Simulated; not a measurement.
cis-Si(SMe2)2F4 (C₄H₁₂F₄S₂Si). Total charge 0; singlet. Geometry PBE-D4/def2-SVP, basis def2-TZVP.

```json
{"run": "A", "HOMO (eV)": "-6.30", "LUMO (eV)": "-1.07"}
{"run": "B", "HOMO (eV)": "-6.44", "LUMO (eV)": "-0.56"}
{"run": "C", "HOMO (eV)": "-6.17", "LUMO (eV)": "-0.84"}
{"run": "D", "HOMO (eV)": "-7.43", "LUMO (eV)": "0.13"}
```

Task: The runs used LDA (SPW92), PBE, PBE0, r2SCAN. Estimate which is which.

Result: A LDA (SPW92) (0 % exact exchange); B r2SCAN (0 % exact exchange); C PBE (0 % exact exchange); D PBE0 (25 % exact exchange). Exact exchange lowers occupied and raises empty levels; among semilocal functionals meta-GGAs tend to open the gap a little, and such runs are hard to tell apart. The gap grows from 5.23 eV (LDA (SPW92)) to 7.56 eV (PBE0).

Run times: 4 timed runs behind this (inputs of 23 atoms) took 4.5 to 18 s of wall time each, on 4 threads of Arm Neoverse V2. Among them: PBE-D4/def2-TZVP single point, 9 s. The hosts were shared, so the times are rough. The program was a development build.
